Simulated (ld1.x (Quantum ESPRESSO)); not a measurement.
**LDA (PZ) TM dataset for Zr (Z = 40), fully relativistic all-electron reference.**

The input file (ld1.x (Quantum ESPRESSO) 7.5):

```
&input
   title='Zr', zed=40., rel=2, dft='PZ', iswitch=3,
   config='[Kr] 4d2 4f-2 5s0 5p0', rel_dist='average',
   nld=7, rlderiv=2.05, eminld=-7.0, emaxld=5.0, deld=0.02
 /
 &inputp
   pseudotype=2, tm=.true., lloc=3,
   nlcc=.true., rcore=1.00,
   file_pseudopw='Zr.UPF', file_wfcaegen='ae.wfc', file_wfcncgen='nc.wfc', file_beta='beta', file_chi='chi'
 /
4
4S  1  0   2.00   0.00  1.30  1.30  0.0
4P  2  1   6.00   0.00  1.55  1.55  0.0
4D  3  2   2.00   0.00  1.85  1.85  0.0
4F  4  3  -2.00   0.10  1.90  1.90  0.0
 &test
   configts(1)='4s2 4p6 4d2 5s0 5p0'
 /
```

Command:

```bash
ld1.x < Zr.in > Zr.out
```

Resulting log (shortened: banner, matrices, multipoles, cross overlaps and the repeated all-electron block are left out):

```
Program LD1 v.7.5
     --------------------------- All-electron run ----------------------------

     Zr
     dirac relativistic calculation

     atomic number is 40.00
     dft =PZ   lsd =0 sic =0 latt =0  beta=0.20 tr2=1.0E-14
     Exchange-correlation= PZ
                           (   1   1   0   0   0   0   0)
     mesh =1225 r(mesh) = 100.59681 a.u. xmin = -7.00 dx = 0.01250
     1 Ry =  13.60569312 eV, c = 137.03599908

     n l j   nl                  e(Ry)          e(Ha)          e(eV)
     Spin orbit split results
     1 0 0.5 1S 1( 2.00)     -1308.7239      -654.3620    -17806.0961
     2 0 0.5 2S 1( 2.00)      -182.2737       -91.1369     -2479.9602
     2 1 0.5 2P 1( 2.00)      -167.0712       -83.5356     -2273.1193
     2 1 1.5 2P 1( 4.00)      -160.7717       -80.3858     -2187.4102
     3 0 0.5 3S 1( 2.00)       -30.7296       -15.3648      -418.0979
     3 1 0.5 3P 1( 2.00)       -25.0672       -12.5336      -341.0562
     3 1 1.5 3P 1( 4.00)       -24.0627       -12.0313      -327.3893
     4 0 0.5 4S 1( 2.00)        -5.0771        -2.5386       -69.0781
     4 1 0.5 4P 1( 2.00)        -3.5482        -1.7741       -48.2763
     4 1 1.5 4P 1( 4.00)        -3.4149        -1.7075       -46.4624
     3 2 1.5 3D 1( 4.00)       -14.0382        -7.0191      -191.0001
     3 2 2.5 3D 1( 6.00)       -13.8546        -6.9273      -188.5010
     4 2 1.5 4D 1( 0.80)        -1.2940        -0.6470       -17.6056
     4 2 2.5 4D 1( 1.20)        -1.2825        -0.6412       -17.4490
     5 0 0.5 5S 1( 0.00)        -1.1960        -0.5980       -16.2717
     5 1 0.5 5P 1( 0.00)        -0.8754        -0.4377       -11.9101
     5 1 1.5 5P 1( 0.00)        -0.8575        -0.4288       -11.6673
     Averaged results
     1 0     1S 1( 2.00)     -1308.7239      -654.3620    -17806.0961
     2 0     2S 1( 2.00)      -182.2737       -91.1369     -2479.9602
     2 1     2P 1( 6.00)      -162.8715       -81.4358     -2215.9799
     3 0     3S 1( 2.00)       -30.7296       -15.3648      -418.0979
     3 1     3P 1( 6.00)       -24.3975       -12.1988      -331.9449
     4 0     4S 1( 2.00)        -5.0771        -2.5386       -69.0781
     4 1     4P 1( 6.00)        -3.4594        -1.7297       -47.0671
     3 2     3D 1(10.00)       -13.9280        -6.9640      -189.5006
     4 2     4D 1( 2.00)        -1.2871        -0.6435       -17.5117
     5 0     5S 1( 0.00)        -1.1960        -0.5980       -16.2717
     5 1     5P 1( 0.00)        -0.8635        -0.4317       -11.7483

     final scf error:  5.7E-15 reached in  30 iterations

     Etot =   -7188.527840 Ry,   -3594.263920 Ha,  -97804.903791 eV

     Ekin =    7426.623847 Ry,    3713.311923 Ha,  101044.364999 eV
     Encl =  -17315.813420 Ry,   -8657.906710 Ha, -235593.643567 eV
     Eh   =    2920.145489 Ry,    1460.072745 Ha,   39730.603404 eV
     Exc  =    -219.483756 Ry,    -109.741878 Ha,   -2986.228627 eV

     normalization and overlap integrals

     s(1S/1S) =  1.000000  <r> =   0.0371  <r2> =    0.0019  r(max) =   0.0241
     s(2S/2S) =  1.000000  <r> =   0.1625  <r2> =    0.0312  r(max) =   0.1368
     s(2P/2P) =  1.000000  <r> =   0.1387  <r2> =    0.0236  r(max) =   0.1066
     s(2P/2P) =  1.000000  <r> =   0.1431  <r2> =    0.0250  r(max) =   0.1107
     s(3S/3S) =  1.000000  <r> =   0.4592  <r2> =    0.2420  r(max) =   0.4111
     s(3P/3P) =  1.000000  <r> =   0.4555  <r2> =    0.2422  r(max) =   0.3960
     s(3P/3P) =  1.000000  <r> =   0.4661  <r2> =    0.2533  r(max) =   0.4060
     s(4S/4S) =  1.000000  <r> =   1.2107  <r2> =    1.6637  r(max) =   1.0764
     s(4P/4P) =  1.000000  <r> =   1.3423  <r2> =    2.0673  r(max) =   1.1602
     s(4P/4P) =  1.000000  <r> =   1.3733  <r2> =    2.1636  r(max) =   1.1896
     s(3D/3D) =  1.000000  <r> =   0.4507  <r2> =    0.2459  r(max) =   0.3451
     s(3D/3D) =  1.000000  <r> =   0.4543  <r2> =    0.2497  r(max) =   0.3495
     s(4D/4D) =  1.000000  <r> =   2.0000  <r2> =    4.7577  r(max) =   1.5662
     s(4D/4D) =  1.000000  <r> =   2.0153  <r2> =    4.8296  r(max) =   1.5859
     s(5S/5S) =  1.000000  <r> =   3.1457  <r2> =   11.0991  r(max) =   2.8183
     s(5P/5P) =  1.000000  <r> =   3.7106  <r2> =   15.4873  r(max) =   3.3155
     s(5P/5P) =  1.000000  <r> =   3.7749  <r2> =   16.0245  r(max) =   3.3995

     ------------------------ End of All-electron run ------------------------

     --------------------- Generating NC pseudopotential ---------------------

      Generating local pot.: lloc=3, j= 2.50, matching radius rcloc =   1.9000

      Generating local pot.: lloc=3, j= 3.50, matching radius rcloc =   1.9000

      Computing core charge for nlcc:

       r > 1.01 : true rho core
       r < 1.01 : rho core = a sin(br)/r    a=   4.73  b=   2.76

      Integrated core pseudo-charge :   2.08

     Fully relativistic calculation: |psi|^2

     Wfc 4S LC norm =  0.99976147 SC norm =  0.00023751 missing  0.00000102

     Wfc 4P LC norm =  0.99980424 SC norm =  0.00019516 missing  0.00000060

     Wfc 4P LC norm =  0.99981183 SC norm =  0.00018520 missing  0.00000297

     Wfc 4D LC norm =  0.99990741 SC norm =  0.00009236 missing  0.00000023

     Wfc 4D LC norm =  0.99990873 SC norm =  0.00008034 missing  0.00001092

      Wfc   4S  rcut= 1.298  Using Troullier-Martins method

      Wfc   4P  rcut= 1.547  Using Troullier-Martins method

      Wfc   4P  rcut= 1.547  Using Troullier-Martins method

      Wfc   4D  rcut= 1.842  Using Troullier-Martins method

      Wfc   4D  rcut= 1.842  Using Troullier-Martins method

     ------------------- End of pseudopotential generation -------------------

     Computing logarithmic derivative in   2.04908
     Computing logarithmic derivative in   2.04908
     Computing the partial wave expansion
     R is outside the sphere for l=    0 j= 0.50
     R is outside the sphere for l=    1 j= 0.50
     R is outside the sphere for l=    1 j= 1.50
     R is outside the sphere for l=    2 j= 1.50
     R is outside the sphere for l=    2 j= 2.50
       no projector for channel:   3
       no projector for channel:   3

     ---------------------- Testing the pseudopotential ----------------------

     Zr
     dirac relativistic calculation

     atomic number is 40.00   valence charge is 12.00
     dft =PZ   lsd =0 sic =0 latt =0  beta=0.20 tr2=1.0E-14
     mesh =1225 r(mesh) = 100.59681 xmin = -7.00 dx = 0.01250

     n l  j  nl             e AE (Ry)       e PS (Ry)    De AE-PS (Ry)
     1 0 0.5 4S   1( 2.00)       -5.07714       -5.07719        0.00004
     2 1 0.5 4P   1( 2.00)       -3.54824       -3.54825        0.00000
     2 1 1.5 4P   1( 4.00)       -3.41493       -3.41495        0.00003
     3 2 1.5 4D   1( 0.80)       -1.29399       -1.29397       -0.00002
     3 2 2.5 4D   1( 1.20)       -1.28248       -1.28249        0.00001
     2 0 0.5 5S   1( 0.00)       -1.19595       -1.26043        0.06448  !
     3 1 0.5 5P   1( 0.00)       -0.87538       -0.88019        0.00481
     3 1 1.5 5P   1( 0.00)       -0.85753       -0.86191        0.00437

     eps = 5.2E-16  iter =  9

     Etot =   -7188.527840 Ry,   -3594.263920 Ha,  -97804.903791 eV
     Etotps =   -95.284438 Ry,     -47.642219 Ha,   -1296.410819 eV

     Ekin =      28.102603 Ry,      14.051301 Ha,     382.355390 eV
     Encl =    -190.126361 Ry,     -95.063181 Ha,   -2586.800927 eV
     Ehrt =      61.961113 Ry,      30.980557 Ha,     843.023889 eV
     Ecxc =     -14.307681 Ry,      -7.153840 Ha,    -194.665914 eV
     (Ecc =      -2.554509 Ry,      -1.277255 Ha,     -34.755871 eV)
     Epseu=      19.085889 Ry,       9.542944 Ha,     259.676743 eV

     ---------------------- End of pseudopotential test ----------------------
```

Generation and configuration tests took about 2.2 s on one core of a shared server CPU.
